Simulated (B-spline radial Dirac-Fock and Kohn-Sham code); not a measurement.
**Subshell cross sections of Es⁴⁺, photon energy 370 eV**

System: Es⁴⁺ in the configuration [Rn] 5f9.

Calculated with an atomic code on a B-spline grid, using a relativistic central-field model (Hartree-Slater potential of the initial state, Latter tail, multipole expansion of the photon field, Dirac-Fock thresholds). The asymmetry parameter β is from the dipole term alone. Kinetic energies are from the vacuum level. Open shells are spread statistically over j, without multiplet splitting.

```
subshell  electrons  binding (eV)  kinetic (eV)  σ (kb)      β
   5p3/2          4         324.4         45.65     221  -0.70
   5d3/2          4         202.2         167.8    91.1  -0.70
   5d5/2          6         188.7         181.3     161  -0.70
   5f5/2       3.86         56.95         313.0     112  -0.24
   5f7/2       5.14         54.93         315.1     160  -0.14
      6s          2         112.6         257.4    18.1   0.57
   6p1/2          2         84.90         285.1    15.0   0.12
   6p3/2          4         68.29         301.7    46.4   0.05
```

Branching ratios of the spin-orbit partners (statistical value in brackets): 5d 1.77 (1.50), 5f 1.43 (1.33), 6p 3.09 (2.00).

Run: 5.1 s of CPU time on 1 thread of AMD EPYC 7R43 64-Core Processor (shared host), peak memory 0.46 GiB.
